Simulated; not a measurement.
Consider the formal exchange of groups at a Zn–C bond: `F[CH2][ZnH]` + `CCCl` → `C[CH](Cl)[ZnH]` + fluoromethane.

Calculated with an electronic-structure code (gas phase, PBE0-D4/def2-TZVP geometries, no zero-point term in ΔE). CBS: MP2 limit from def2 TZ/QZ plus the TZ coupled-cluster correction, frozen cores. This one scheme is used for every species. Functionals use def2-TZVPP. Scalar relativity is left out up to krypton.

```tsv
species	ωB97X-V energy (Eh)
`F[CH2][ZnH]`	-1918.95377
`CCCl`	-539.37860
`C[CH](Cl)[ZnH]`	-2318.57998
`CF`	-139.75482
```

Question: Work out ΔE.

Answer: ΔE = (-2318.57998) + (-139.75482) − (-1918.95377) − (-539.37860) = -0.00243 Eh = -6.4 kJ/mol. CCSD(T)/CBS gives -11.8 kJ/mol.

Largest T1 diagnostic among the species: 0.014.

The D4 term adds −4.7 kJ/mol with B3LYP and −2.5 kJ/mol with PBE0; it sums over pairs of atoms, weighted by their polarisabilities, and B3LYP, whose exchange is more repulsive, gets the larger term. In def2-TZVPP, CCSD(T) changes the Hartree–Fock value by −5.5 kJ/mol (the triples alone add −1.8 kJ/mol) and MP2 changes it by −8.3 kJ/mol.

B3LYP here is the variant with VWN-RPA as its local correlation; programs differ in this.

Wall-clock times of runs on species here (5 to 9 atoms): PBE0-D4/def2-TZVPP single point (4 runs), 0.55 to 3.2 s each on 2 to 4 threads; PBE0-D4/def2-TZVP vibrational analysis (3 runs), 7.5 to 66 s each on 2 threads. They ran on Arm Neoverse V1 or Intel Xeon Platinum 8175M (where recorded). Some hosts were shared, and the program was a development build.
